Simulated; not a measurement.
Values are calculated unless marked as measured or tabulated.
Species: Ts. Configuration: [Rn] 5f13 6d10 7s2 7p6 (a chosen configuration; the ground configuration is not known). Level of theory: scalar-relativistic Kohn-Sham, SCAN, spin-polarised, spherical densities, finite nucleus; open shells are filled with parallel spins first (spin-orbit coupling, left out, can overturn this in heavy ions); meta-GGA in the generalised Kohn-Sham scheme; Fermi nuclear charge, rms radius 6.13 fm (estimated from 0.836 A^(1/3) + 0.57 fm) (a radial shooting solver on a logarithmic mesh with Libxc functionals).

Normalised radial functions P(r) = r R(r), r in bohr:

r	6d down
0.000689	0.0000
0.0009413	0.0000
0.001296	0.0001
0.001771	0.0002
0.002439	0.0005
0.003332	0.0010
0.004552	0.0022
0.006268	0.0048
0.008564	0.0103
0.01179	0.0219
0.01611	0.0439
0.02201	0.0831
0.03031	0.1467
0.04141	0.2251
0.05703	0.2846
0.07791	0.2460
0.1064	0.0436
0.1466	-0.2646
0.2002	-0.3741
0.2758	-0.0308
0.3767	0.4679
0.5147	0.4478
0.7088	-0.2644
0.9683	-0.9266
1.333	-0.9765
1.822	-0.5935
2.489	-0.2288
3.427	-0.0557
4.682	-0.0077
6.448	-0.0005
8.809	0.0000

6d down: eigenvalue -36.252 eV, 3 radial nodes at r = 0.112, 0.281, 0.641 bohr, <r> = 1.31 bohr, 90 % of the charge inside 1.90 bohr.

Timing: the calculation behind this took 0.54 s of wall time on one thread (processor not recorded).
